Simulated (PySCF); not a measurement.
# NMR problem set

[PySCF: GFN2-xTB geometry; shielding tensors at PBE0/pcSseg-1 (GIAO); one computed conformer; averaged over atoms made equivalent by symmetry, fast rotation or ring inversion; relativity neglected; no solvent model]

References, each an isolated molecule treated in the same way: TMS for 1H, 13C. Where no couplings were computed, multiplicities follow the n + 1 count of equivalent neighbours, and m marks all less simple cases (inequivalent or close neighbours, rings, F or P nearby). Shifts are as computed. Against solution values, carbons near 30 ppm lie about +3 ppm off and those near 130 ppm about +5 ppm. Of 1211 compounds with measured shifts, 218 miss one by over three times the rms of a fit or turn the order of signals round; such compounds aren't used in these exercises.

**Question.** C6H9N3. 1H NMR (600 MHz, computed): δ 7.43 (s, 1H), 4.15 (s, 3H), 1.73 (m, 1H), 0.99 (m, 2H), 0.99 (m, 2H). 13C{1H} NMR (computed): δ 158.1 (C), 136.2 (CH), 41.6 (CH3), 13.6 (CH2), 10.3 (CH). Give a structure.

**Answer.** SMILES Cn1ncc(C2CC2)n1. Rings plus π bonds: 4 (2 rings in the answer). 5 carbon signals for 6 carbons: some carbons are equivalent by symmetry or fast rotation. Carbon types of the structure: 1 × C, 2 × CH, 2 × CH2, 1 × CH3, which accounts for all hydrogens. δC 158.1: substituted aromatic carbon next to a ring nitrogen. δC 136.2: aromatic CH next to a ring nitrogen. δC 13.6, 10.3: three-membered-ring carbon; carbons of three-membered rings are unusually shielded. δH 7.43: hydrogen on an aromatic CH next to a ring nitrogen; aromatic region.

The data come from this structure; uniqueness wasn't tested.

**Question.** C5H7N3O2. 1H NMR (600 MHz, computed): δ 7.83 (s, 1H), 4.20 (s, 3H), 4.04 (s, 3H). 13C{1H} NMR (computed): δ 167.8 (C), 150.3 (C), 149.2 (CH), 54.0 (CH3), 34.5 (CH3). Give a structure.

**Answer.** SMILES COC(=O)c1nncn1C. The formula gives 4 degrees of unsaturation (1 ring in the answer). 5 carbon signals for 5 carbons: no two carbons are equivalent. Carbon types of the structure: 2 × C, 1 × CH, 2 × CH3, which accounts for all hydrogens. δC 167.8: ester carbonyl carbon; it is a carbonyl in resonance with an O or N lone pair, the region of acids, esters and amides. δC 150.3: substituted aromatic carbon next to a ring nitrogen. δC 149.2: aromatic CH between two ring heteroatoms. δC 34.5: methyl carbon bonded to N; the inductive effect lowers its shielding.

The data come from this structure; uniqueness wasn't tested.

Of two timed runs behind this (PBE0/pcSseg-1 NMR shielding; inputs of 17 to 18 atoms), the shorter needed 44 s of wall time and the longer 67 s, on one thread of Arm Neoverse N1 or Intel Xeon Platinum 8488C. The hosts were shared with other jobs.
